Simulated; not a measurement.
Consider the substitution at a C–C bond: `C#COCC` + `[NH2][Sn][SH]` → `C[S][Sn][NH2]` + `C#COC`.

Computed with an electronic-structure code on PBE0-D4/def2-TZVP structures; ΔE is electronic, products minus reactants. CBS: MP2 limit from def2 TZ/QZ plus the TZ coupled-cluster correction, frozen cores. This one scheme is used for every species. Functionals use def2-TZVPP. B3LYP here is the variant with VWN-RPA as its local correlation; programs differ in this. Elements past krypton have def2 core potentials. For Sn outer-core shells are correlated without core-valence functions, which leaves a few kJ/mol of doubt a bond. Each species was taken in one conformer, which may not be the lowest.

| level | ΔE (kJ/mol) | difference from CCSD(T)/CBS |
| --- | --- | --- |
| PBE-D4 | 32.2 | -3.8 |
| r2SCAN-D4 | 37.3 | 1.3 |
| r2SCANh-D4 | 37.9 | 1.9 |
| CAM-B3LYP-D4 | 38.4 | 2.4 |
| ωB97X-V | 38.0 | 2.0 |
| B2PLYP | 37.3 | 1.3 |
| revPBE | 35.3 | -0.7 |
| PBE0 | 38.4 | 2.4 |
| B3LYP | 38.4 | 2.4 |
| r2SCAN0 | 39.7 | 3.7 |
| LC-ωPBE | 41.2 | 5.2 |
| CCSD/def2-SVP | 47.7 | 11.7 |
| CCSD(T)/def2-SVP | 46.1 | 10.1 |
| HF/def2-TZVPP | 45.5 | 9.5 |
| CCSD/def2-TZVPP | 40.2 | 4.2 |
| MP2/CBS(def2) | 34.3 | -1.7 |
| CCSD(T)/CBS | 36.0 | 0 |

Largest T1 diagnostic among the species: 0.016.

In def2-TZVPP, CCSD(T) changes the Hartree–Fock value by −7.9 kJ/mol (the triples alone add −2.5 kJ/mol) and MP2 changes it by −9.6 kJ/mol. Leaving LDA and LC-ωPBE aside and taking each functional with its dispersion term where it has one, the values, not all of them listed here, spread over 9.9 kJ/mol, from BLYP-D4 to B97M-V. LDA lies +3.5 kJ/mol from PBE without D4. At CCSD(T), def2-SVP lies +10.1 kJ/mol from the extrapolated value and def2-TZVPP +1.7 kJ/mol.

CCSD(T)/CBS has its own doubt, a few kJ/mol and more with outer-core shells, so smaller differences from it don't rank the levels.

Wall-clock times of runs on species here (6 to 11 atoms): BLYP-D4/def2-TZVPP single point (4 runs), 1.9 to 2.6 s each; PBE0-D4/def2-TZVPP single point (4 runs), 2.1 to 3.8 s each; B3LYP-D4/def2-TZVPP single point (4 runs), 3.3 to 7 s each; r2SCANh-D4/def2-TZVPP single point (4 runs), 3.7 to 5.5 s each; B97M-V/def2-TZVPP single point (4 runs), 6.5 to 8.5 s each; CCSD(T)/def2-TZVPP single point (4 runs), 34 s to 2.3 min each. They ran on 2 to 4 threads of Arm Neoverse V2 (where recorded). Some hosts were shared with other jobs. The program was a development build.
